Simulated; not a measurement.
Reactions of `N[SiH2][GeH3]`.

Calculated with an electronic-structure code (gas phase, PBE0-D4/def2-TZVP geometries, no zero-point term in ΔE). CCSD(T)/CBS adds triple-zeta CCSD(T) − MP2 to the extrapolated MP2 energy (def2 sets, frozen cores). This one scheme is used for every species. Functionals use def2-TZVPP. B3LYP here is the variant with VWN-RPA as its local correlation; programs differ in this. No spin–orbit coupling; open shells (•) take unrestricted orbitals. For Ge outer-core shells are correlated without core-valence functions, which leaves a few kJ/mol of doubt a bond. Scalar relativity is left out up to krypton. One conformer a species, not always the lowest.

| reaction | PBE-D4 (eV) | B3LYP-D4 (eV) |
| --- | --- | --- |
| `N[SiH2][GeH3]` → `[GeH3]`• + `N[SiH2]`• | 3.08 | 3.05 |
| `N[SiH2][GeH3]` + `C=N` → `C=[N][GeH3]` + `N[SiH3]` | 0.28 | 0.17 |
| `N[SiH2][GeH3]` + `N[SiH](O)Cl` → `N[SiH2]O[SiH](N)Cl` + GeH₄ | -1.01 | -1.25 |
| `N[SiH2][GeH3]` + CH₃SH → `CS[SiH2][GeH3]` + NH₃ | -0.29 | -0.19 |
| `N[SiH2][GeH3]` → `N[SiH3]` + `[GeH2]` | 1.97 | 1.74 |
| `N[SiH2][GeH3]` + `CCF` → `CC(F)[SiH2]N` + GeH₄ | 0.38 | 0.33 |
| `N[SiH2][GeH3]` + `BC=O` → `O=C[BH][GeH3]` + `N[SiH3]` | 0.15 | 0.15 |
| `N[SiH2][GeH3]` + `[NH2][AlH2]` → `[AlH2][NH][SiH2][GeH3]` + NH₃ | -0.11 | -0.11 |
| `N[SiH2][GeH3]` + `F[SiH](F)S` → `F[SiH](F)[S][GeH3]` + `N[SiH3]` | -0.33 | -0.41 |
| `N[SiH2][GeH3]` → `[NH2][GeH3]` + `[SiH2]` | 3.16 | 3.04 |

**Question.** Give the CCSD(T)/CBS values in the same order. (Estimate.)

**Answer.** Computed: 3.31, 0.17, -1.21, -0.22, 1.90, 0.33, 0.13, -0.13, -0.41, 3.07 eV.

Largest T1 diagnostic: 0.021, for `BC=O`.

Wall-clock times of runs on species here (3 to 13 atoms): PBE0-D4/def2-TZVPP single point (23 runs), 0.25 to 4.1 s each on 2 to 4 threads, plus one NVIDIA H100 GPU for one of the runs; PBE0-D4/def2-TZVP vibrational analysis (20 runs), 0.9 s to 3.2 min each on 2 to 4 threads. They ran on various AMD EPYC, Arm Neoverse and Intel Xeon processors (where recorded). Some hosts and some GPUs were shared, and the program was a development build.
